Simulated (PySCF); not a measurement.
NICS in isomers of C10H11P.

NICS is the negative of the GIAO shielding at a point without a nucleus: at the ring centre (0) and 1 Å above and below it (1); zz is the component along the ring normal. Level: GIAO PBE0/pcSseg-1 (PySCF, non-relativistic, gas phase) on the GFN2-xTB geometries, one conformer each. Atom numbers follow the mapped SMILES.

**Question.** Order these rings by mean NICS(1)zz, lowest (most negative) first (ppm).
A. ring P3–C4–C5–C6–C11 in `[CH3:1][CH2:2][p:3]1[cH:4][cH:5][c:6]2[cH:7][cH:8][cH:9][cH:10][c:11]12`
B. ring P3–C4–C5 in `[CH3:1][CH2:2][P:3]1[CH:4]=[C:5]1[c:6]1[cH:7][cH:8][cH:9][cH:10][cH:11]1`
C. ring C6–C7–C8–C9–C10–C11 in `[CH:1]#[C:2][P:3]([CH3:4])[CH2:5][c:6]1[cH:7][cH:8][cH:9][cH:10][cH:11]1`
D. ring C3–C4–C5–P6–C7–C10 in `[CH2:1]=[CH:2][c:3]1[cH:4][cH:5][p:6][c:7]([CH:8]=[CH2:9])[c:10]1[CH3:11]`
E. ring C6–C7–C8–C9–C10–C11 in `[CH2:1]=[P@:2]1([CH3:3])[CH:4]=[C:5]1[c:6]1[cH:7][cH:8][cH:9][cH:10][cH:11]1`

**Answer.** C (-28.3), E (-26.9), D (-23.2), B (-15.3), A (-5.7).

```csv
SMILES,ring,NICS(0),NICS(1),NICS(1)zz,HOMA,rms pucker (Å),ring atoms with four or more neighbours
C#CP(C)Cc1ccccc1,6-membered carbocycle; formal bonds all aromatic,-8.5,-11.2,-28.3,1.00,0.00,0
C=[P@]1(C)C=C1c1ccccc1,6-membered carbocycle; formal bonds all aromatic,-7.8,-10.8,-26.9,0.99,0.00,0
C=Cc1ccpc(C=C)c1C,6-membered ring with P; formal bonds all aromatic,-6.7,-9.7,-23.2,0.90,0.02,0
CCP1C=C1c1ccccc1,"3-membered ring with P; formal bonds 1 double, 2 single",-25.0,-7.2,-15.3,-0.95,0.00,0
CCp1ccc2ccccc21,5-membered ring with P; bonds drawn aromatic by RDKit's count,-1.5,-4.3,-5.7,0.02,0.03,0
```

NICS(0) gives another order. The isotropic NICS(1) gives the same order. Over the 5 rings with a HOMA value its correlation coefficient with NICS(1)zz is -0.70. HOMA uses Krygowski's 1993 parameters. NICS(1) and NICS(1)zz are means over the two faces.

Time and hardware: 5 timed runs behind this (PBE0/pcSseg-1 NMR shielding; inputs of 22 atoms) took 63 s to 3 min of wall time each (median 67 s), on one thread of Arm Neoverse V2 (where recorded). Some hosts were shared, so the times are rough.
